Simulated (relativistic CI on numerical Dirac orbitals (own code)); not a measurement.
Method of calculation: Dirac-Coulomb-Breit CI, KLI orbitals optimised for each configuration, model QED (radiative potential, 1s self-energy scaled to tabulated hydrogen-like ionisation energies), unscaled Slater integrals (own radial code, finite nucleus).

CI space (outside the closed core 1s2): 2s2 2p4, 2s 2p5, 2p6, 2s2 2p3 3s, 2p5 3s, 2s2 2p3 3p, 2p5 3p, 2s2 2p3 3d, 2p5 3d, 2s 2p4 3s, 2s 2p4 3p, 2s 2p4 3d, 2s2 2p3 4s, 2s2 2p3 4p, 2s2 2p3 4d, 2s2 2p3 4f, 2s2 2p2 3s2, 2s2 2p2 3s 3p, 2s2 2p3 5s, 2s2 2p2 3s 3d, 2s2 2p3 5p, 2s2 2p2 3p2, 2s 2p4 4s, 2s2 2p3 5d, 2s2 2p3 5f, 2s2 2p3 5g, 2s 2p4 4p, 2s2 2p2 3p 3d, 2s 2p4 4d, 2s 2p4 4f, 2s 2p3 3s2, 2s2 2p2 3d2, 2s 2p3 3s 3p, 2s 2p3 3s 3d, 2s 2p3 3p2, 2s 2p3 3p 3d. Levels of other configurations are missing.

At this charge energies of transitions that change n are usually good to better than 1 %, and those within a shell (Δn = 0) to a few per cent.

Outline of the computed level scheme of Fr LXXX. Lowest level of each configuration: 2s2 2p4 3P_2 at 0.0 eV; 2s 2p5 3P°_2 at 3536.3 eV; 2p6 1S_0 at 7227.2 eV; 2s2 2p3 3s 3P°_2 at 11934.7 eV; 2s2 2p3 3p 3P_1 at 12095.0 eV; 2s2 2p3 3d 3D°_2 at 13105.2 eV; 2s 2p4 3s 5P_3 at 15382.8 eV; 2s 2p4 3p 3D°_3 at 15552.1 eV.

Some strong electric-dipole decays among the lowest 45 levels: 2s2 2p3 3d 3D°_3 → 2s2 2p4 3P_2 (4.6e+15 s⁻¹); 2s2 2p3 3d 3D°_1 → 2s2 2p4 1S_0 (2.8e+15 s⁻¹); 2s2 2p3 3d 3D°_2 → 2s2 2p4 3P_2 (2.0e+15 s⁻¹); 2s 2p4 3p 3D°_3 → 2s2 2p4 3P_2 (1.0e+15 s⁻¹); 2s2 2p3 3d 3D°_1 → 2s2 2p4 3P_2 (5.3e+14 s⁻¹); 2s 2p4 3s 3P_2 → 2s 2p5 3P°_2 (4.8e+14 s⁻¹); 2s2 2p3 3s 1D°_2 → 2s2 2p4 1D_2 (4.8e+14 s⁻¹); 2s2 2p3 3s 3S°_1 → 2s2 2p4 3P_1 (4.5e+14 s⁻¹).

LS names give the leading component of a level, which can be under half, so a name can repeat, a term be missing and a line seem to break the LS rules.

Timing: the calculation behind this took 5 s on one thread (processor not recorded).
